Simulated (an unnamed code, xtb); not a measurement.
System: CF, charge 0, multiplicity 2. SMILES: [C]F

Atoms: C1, F2. Bonds: C1-F2.

Optimised bond lengths (Å) and angles (degrees) at several levels: GFN1-xTB with xtb; GFN2-xTB with xtb; SVWN5/def2-TZVP with the unnamed code; B3LYP-D3(BJ)/def2-TZVP with the unnamed code; PBE0/def2-TZVP with the unnamed code; wB97X-V/def2-TZVP with the unnamed code; MP2/def2-TZVP with the unnamed code.

```json
[
 {"coordinate": "C1-F2", "GFN1-xTB": "1.265", "GFN2-xTB": "1.275", "SVWN5/def2-TZVP": "1.266", "B3LYP-D3(BJ)/def2-TZVP": "1.275", "PBE0/def2-TZVP": "1.268", "wB97X-V/def2-TZVP": "1.274", "MP2/def2-TZVP": "1.273"}
]
```
